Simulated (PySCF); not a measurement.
BH, neutral, multiplicity 1. Atoms are numbered in the order given.

```xyz
2

B      0.0000     0.0000    -0.2071
H      0.0000     0.0000     1.0354
```
Charge 0, spin multiplicity 1.

Coordinates come from a r2SCAN-D4/def2-TZVPD optimisation.

The numbers are results of PySCF with PBE0/def2-TZVPD, not measurements.

Mulliken values depend strongly on the basis, most of all with diffuse functions as here. Atomic charges (e):

| atom | Mulliken | meta-Löwdin | IAO |
|---|---|---|---|
| B1 | -0.08 | (withheld) | 0.01 |
| H2 | 0.08 | (withheld) | -0.01 |

Complete the blanks. (An estimate is asked for; the answer gives what the named calculation found.)


- B1, meta-Löwdin: 0.00
- H2, meta-Löwdin: 0.00
